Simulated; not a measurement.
Basis-set extrapolation for C13H13S+, SMILES `C[S+](c1ccccc1)c1ccccc1` (PBE0-D4/def2-TZVP geometry, frozen core). Multiplicity 1, RHF reference.

```csv
,def2-TZVPP,def2-QZVPP
HF,-897.345300,-897.377220
MP2 correlation,-2.227435,-2.371676
CCSD(T) correlation,-2.405959,not run
```

Energies in hartree. Use E(X) = E(∞) + A·exp(−7.88·√X) for Hartree–Fock and E(X) = E(∞) + B·X^(−2.97) for correlation, with X = 3 and 4, and add CCSD(T) minus MP2 of the smaller set to the MP2 limit.

Task: What is the CCSD(T) energy at the basis-set limit?

Result: HF limit: -897.377220 + (-0.031920) × 0.13774 = -897.38162. MP2 limit: -2.371676 + (-0.144241) × 0.74074 = -2.47852. Higher-order term: -2.405959 − (-2.227435) = -0.17852. Total: -900.03866 hartree, 754.6 kJ/mol below CCSD(T)/def2-TZVPP.

Wall times of runs on this molecule (27 atoms): PBE0-D4/def2-TZVPP single point, 2.2 s; CCSD(T)/def2-TZVPP single point, 84 s. They ran on one NVIDIA H100 GPU, with 11 threads (processor not recorded). The program was a development build.
